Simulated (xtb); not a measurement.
xtb input:

```bash
xtb mol.xyz --gfn 2 --ohess tight --chrg -1 --uhf 1
```
mol.xyz:
```
4

W      0.00480903     0.03988052    -0.00823036
O      1.58213820    -0.38505058    -0.69613884
O     -0.49845971    -0.86981022     1.42476091
O     -1.01740533     1.16571008    -0.70685069
```

Q: What final total energy does it print?

A: -14.86363 Eh (GFN2-xTB).
